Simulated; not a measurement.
Computed with an electronic-structure code on PBE0-D4/def2-TZVP structures; ΔE is electronic, products minus reactants. CBS: MP2 limit from def2 TZ/QZ plus the TZ coupled-cluster correction, frozen cores. DFT in def2-TZVPP. B3LYP here is the variant with VWN-RPA as its local correlation; programs differ in this. HSE06 is defined as in plane-wave codes. For As outer-core shells are correlated without core-valence functions, which leaves a few kJ/mol of doubt a bond. Scalar relativity is left out up to krypton. Each species was taken in one conformer, which may not be the lowest.

`C[AsH]C[SiH3]` → `CC[AsH][SiH3]`  (isomerisation)

`C[AsH]C[SiH3]`:

Z-matrix (Å, degrees):
```
C
As 1 1.969
H 1 1.090 2 111.8
H 1 1.091 2 109.1 3 121.3
H 1 1.091 2 108.4 3 -120.8
C 2 1.976 1 98.2 3 47.7
H 2 1.527 1 95.3 3 -48.4
Si 6 1.870 2 112.7 1 -156.5
H 6 1.094 2 106.9 1 83.4
H 6 1.093 2 110.0 1 -33.6
H 8 1.488 6 110.4 2 -53.2
H 8 1.488 6 110.0 2 66.5
H 8 1.489 6 110.9 2 -173.5
```

`CC[AsH][SiH3]`:

```xyz
13

C     1.918    0.832    0.769
C     0.618    0.655    0.006
As   -0.647   -0.516    0.998
Si   -2.155   -0.863   -0.783
H     2.590    1.515    0.242
H     2.442   -0.120    0.888
H     1.743    1.240    1.767
H     0.105    1.612   -0.117
H     0.796    0.247   -0.990
H     0.086   -1.822    0.703
H    -3.066   -1.990   -0.451
H    -1.462   -1.160   -2.067
H    -2.968    0.370   -0.965
```

| level | ΔE (kcal/mol) | difference from CCSD(T)/CBS |
| --- | --- | --- |
| LDA (SPW92) | -4.4 | -2.2 |
| PBE-D4 | -3.9 | -1.7 |
| revPBE-D4 | -3.7 | -1.5 |
| r2SCAN-D4 | -2.8 | -0.6 |
| B97M-V | -2.2 | 0.0 |
| PBE0-D4 | -3.7 | -1.5 |
| r2SCANh-D4 | -2.9 | -0.7 |
| r2SCAN0-D4 | -3.0 | -0.8 |
| HSE06-D4 | -3.7 | -1.5 |
| BHLYP-D4 | -2.4 | -0.2 |
| ωB97X-V | -2.2 | 0.0 |
| ωB97M-V | -1.7 | 0.5 |
| B2PLYP | -2.1 | 0.1 |
| PBE-QIDH | -2.6 | -0.4 |
| PBE | -4.0 | -1.8 |
| revPBE | -3.9 | -1.7 |
| BLYP | -2.9 | -0.7 |
| r2SCAN | -2.9 | -0.7 |
| PBE0 | -3.7 | -1.5 |
| B3LYP | -2.8 | -0.6 |
| r2SCANh | -2.9 | -0.7 |
| r2SCAN0 | -3.0 | -0.8 |
| HSE06 | -3.8 | -1.6 |
| BHLYP | -2.4 | -0.2 |
| CAM-B3LYP | -2.2 | 0.0 |
| LC-ωPBE | -2.4 | -0.2 |
| RPA@PBE/def2-TZVPP | -1.3 | 0.9 |
| MP2/def2-SVP | -4.3 | -2.1 |
| CCSD/def2-SVP | -4.9 | -2.7 |
| CCSD(T)/def2-SVP | -5.0 | -2.8 |
| HF/def2-TZVPP | -1.9 | 0.3 |
| MP2/def2-TZVPP | -1.0 | 1.2 |
| SCS-MP2/def2-TZVPP | -1.0 | 1.2 |
| CCSD/def2-TZVPP | -1.6 | 0.6 |
| CCSD(T)/def2-TZVPP | -1.6 | 0.6 |
| HF/def2-QZVPP | -1.7 | 0.5 |
| MP2/def2-QZVPP | -1.4 | 0.8 |
| SCS-MP2/def2-QZVPP | -1.2 | 1.0 |
| HF/CBS(def2) | -1.7 | 0.5 |
| MP2/CBS(def2) | -1.7 | 0.5 |
| CCSD(T)/CBS | -2.2 | 0 |

Largest T1 diagnostic among the species: 0.011.

Leaving LDA and LC-ωPBE aside and taking each functional with its dispersion term where it has one, the values spread over 2.3 kcal/mol, from PBE-D4 to ωB97M-V. At CCSD(T), def2-SVP lies −2.8 kcal/mol from the extrapolated value and def2-TZVPP +0.6 kcal/mol.

CCSD(T)/CBS has its own doubt, a few kJ/mol and more with outer-core shells, so smaller differences from it don't rank the levels.

Wall-clock times of runs on species here (13 atoms): revPBE-D4/def2-TZVPP single point (2 runs), 2.2 to 3.3 s each; LC-wPBE/def2-TZVPP single point, 4.4 s; r2SCAN0-D4/def2-TZVPP single point (2 runs), 6 to 7.5 s each; wB97X-V/def2-TZVPP single point (2 runs), 9 to 11 s each; MP2/def2-QZVPP single point (2 runs), 28 to 30 s each; CCSD(T)/def2-TZVPP single point (2 runs), 4.1 to 4.2 min each. They ran on 4 threads of Arm Neoverse V2 or virtual AMD Turin. The hosts were shared, so the times are rough. The program was a development build.
